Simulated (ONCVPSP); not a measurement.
## americium (Am): one change to an ONCV potential, before and after

americium, optimised norm-conserving Vanderbilt (ONCV), made with ONCVPSP 4.0.1 (LDA (Perdew-Wang 92), scalar-relativistic). Core [Xe] 4f14 5d10, reference 5f7 6s2 6p6 6d1 7s1. Waves: 6s+7s: rc 1.85 bohr, ncon 3, nbas 7, qcut 4.9 1/bohr, 2 projectors; 6p: rc 2.10 bohr, ncon 4, nbas 7, qcut 5.6 1/bohr, 1 projector; 6d: rc 4.00 bohr, ncon 4, nbas 9, qcut 3.2 1/bohr, 2 projectors, debl 3.6 Ha; 5f: rc 1.20 bohr, ncon 5, nbas 10, qcut 9.1 1/bohr, local. Local part: the f channel. Core correction: Teter function, fcfact 5.5, rcfact 1.3.

All-electron outer shells of the reference configuration (LDA (PZ), scalar-relativistic, ld1.x):

```tsv
shell	level (eV)	outermost node (bohr)	outermost maximum (bohr)
5d	-110.78	0.41	0.75
6s	-50.59	0.73	1.26
6p	-22.58	0.83	1.52
7s	-3.95	1.66	3.43
5f	-2.25	0.41	0.96
6d	-1.17	1.01	2.51
```

Change: d: debl 1.2.

Cutoffs: the cutoffs (Ha) at which the residual kinetic energy of the hardest occupied pseudo-wave falls to 1 and 0.1 mHa per electron; they do not see the model core or the augmentation charge, which bear on the density cutoff. Errors are all-electron minus pseudo energies relative to the spin-unpolarised reference configuration.

Q: What does the change do?

A: The potential gets neither clearly harder nor softer (253 Ha and 293 Ha → 253 Ha and 293 Ha); both files keep a bound ghost (d, p, s); the errors of the 3 common tests hardly move; the range in which the d phases agree widens (upper end 0.1 → 2.1).

```tsv
quantity	base	changed
cutoff, loose	253 Ha	253 Ha
cutoff, tight	293 Ha	293 Ha
bound ghosts	s, p, d	s, p, d
GHOST(+) flags under 300 eV	s at 78.7 eV	s at 78.7 eV
tests with a reliable result	3 of 4	3 of 4
error for 5f7 6s2 6p6 6d0 7s2, meV [ΔE -2.75 eV]	+5.3	+5.3
error for 5f7 6s2 6p6 6d0 7s1, meV [ΔE 3.90 eV]	+4.2	+4.0
error for 5f7 6s2 6p6 6d0 7s1.5, meV [ΔE -0.08 eV]	+4.7	+4.6
s: phases at 1.88 bohr within 0.05 rad from the reference energy up to (Ha; the scan ends near 5)	1.8	1.8
p: phases at 2.13 bohr within 0.05 rad from the reference energy up to (Ha; the scan ends near 5)	0.9	0.9
d: phases at 4.06 bohr within 0.05 rad from the reference energy up to (Ha; the scan ends near 5)	0.1	2.1
f: phases at 1.22 bohr within 0.05 rad from the reference energy up to (Ha; the scan ends near 5)	to the end of the scan	to the end of the scan
rms error of d²Exc/dni dnj with the model core, mHa	1.14	1.14
```

 A true bound ghost makes a file unfit for plane-wave use even where its test errors are small: the radial tests pick states by their node count and pass the ghost by.

The phases are scanned on a grid, which can step over a narrow ghost, so a range of agreement may be shorter than given.

Time and hardware: of two timed runs behind this, the shorter took 5.5 s of wall time and the longer 5.7 s, on one thread (processor not recorded).
